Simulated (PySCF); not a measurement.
**A single-point calculation**

[Tl(CN)2]+ (singlet). PySCF 2.14.0, RKS CAM-B3LYP, Tl def2-SVP with ECP60, C def2-SVP, N def2-SVP; non-relativistic Hamiltonian with scalar-relativistic core potentials where named; density fitting; no spin-orbit coupling. Purpose: singlet excitations, Tamm-Dancoff CAM-B3LYP.

```python
mol = gto.M(atom='''
Tl     0.00000     0.00000     0.68195
C      2.05311    -0.00000     0.68299
N      3.22983    -0.00000     0.68623
C     -2.05311     0.00000     0.68299
N     -3.22983     0.00000     0.68623''',
    basis={'Tl': 'def2-SVP', 'C': 'def2-SVP', 'N': 'def2-SVP'},
    ecp={'Tl': 'def2-SVP'},
    charge=1, spin=0)
mf = dft.RKS(mol, xc='CAMB3LYP')
mf.grids.atom_grid = (50, 194)
mf = mf.density_fit()  # fitting sets: Tl def2-universal-JKFIT, C def2-universal-JKFIT, N def2-universal-JKFIT
mf.conv_tol = 1e-08; mf.max_cycle = 55
mf.kernel(dm0)  # dm0: converged density of the relaxed state
td = mf.TDA(); td.nstates = 8; td.kernel()
```

Run from Python with OMP_NUM_THREADS=2; the lines above give its settings. Where DIIS fails, smearing, a level shift and second-order steps follow.
It took 17 s on 2 threads of Arm Neoverse V1, with other jobs on the host, from an already converged density.

(1) Where do the frontier levels lie, over both spins?

(2) What are the Mulliken charges and spins?

(3) Which singlet excitations follow (Tamm-Dancoff, 8 states)?

The geometry was relaxed with BP86 (Tl def2-SVP with ECP60, C def2-SVP, N def2-SVP).

Answers

(1) HOMO -17.11 eV, LUMO -7.98 eV. 

(2) 
| atom | charge (e) | spin (e) |
| --- | --- | --- |
| Tl1 | 0.799 | 0.000 |
| C2 | -0.126 | 0.000 |
| N3 | 0.226 | 0.000 |
| C4 | -0.125 | 0.000 |
| N5 | 0.226 | 0.000 |

(3) 
| state | eV | oscillator strength |
| --- | --- | --- |
| 1 | 5.54 | 0.0000 |
| 2 | 5.68 | 0.0000 |
| 3 | 5.68 | 0.0000 |
| 4 | 5.76 | 0.0000 |
| 5 | 5.95 | 0.0000 |
| 6 | 5.95 | 0.0000 |
| 7 | 6.02 | 0.0000 |
| 8 | 6.02 | 0.0000 |
